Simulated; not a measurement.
Energy profile

The step: CH₅AlOS ([CH3][Al]([OH])[SH]) → AlHSO ([OH][Al][S]) + CH₄; bonds formed: C2–H4; bonds broken: Al1–C2, S3–H4 (atoms numbered as in the saddle structure below).

```
9
angstrom
Al -0.4798 -0.5218 -0.6331
C 0.5220 0.5029 0.8904
S -1.2621 -2.0441 0.5181
H -0.2282 -0.6724 1.0744
O -0.2200 0.3116 -2.0717
H 0.6685 0.4033 1.9689
H 0.0507 1.4791 0.7335
H 1.5207 0.4891 0.4413
H -0.5718 0.0524 -2.9219
```

Electronic energies by CCSD(T) at an estimated basis limit (MP2 extrapolated from triple and quadruple zeta, plus CCSD(T) − MP2 in triple zeta), on PBE0-D4/def2-TZVP structures; CH$_{5}$AlOS, closed shell; no counterpoise correction. Basis: def2-TZVPP and def2-QZVPP; cores frozen in the correlated methods. Extrapolation: Hartree–Fock as exp(−7.88 √X), correlation as X^−2.97.

**Question.** Give the profile in eV, counted from the start structure. (To be estimated.)

**Answer.** Computed:
| point | eV |
| --- | --- |
| start structure | 0.000 |
| saddle | 2.090 |
| end structure | 1.123 |
| separated: AlHSO (linked as [OH][Al][S]; Al1, S3, O5, H9; singlet) + CH$_{4}$ (C2, H4, H6, H7, H8; singlet) | 1.188 |

No T1 diagnostic of these runs exceeds 0.016. The start structure is not quite a true minimum (one mode of 33i cm⁻¹). The end structure is not quite a true minimum (one mode of 40i cm⁻¹).

For scale, one of the runs: CCSD(T)/def2-TZVPP, 216 basis functions, launched by `dft run in.yaml --threads 4 --pin off --events-out ev --progress --plain --max-ram 9574MiB`. The run took 52 s on 4 CPU threads of an Arm Neoverse V1 (shared host), with 3 GiB of host memory at its peak.
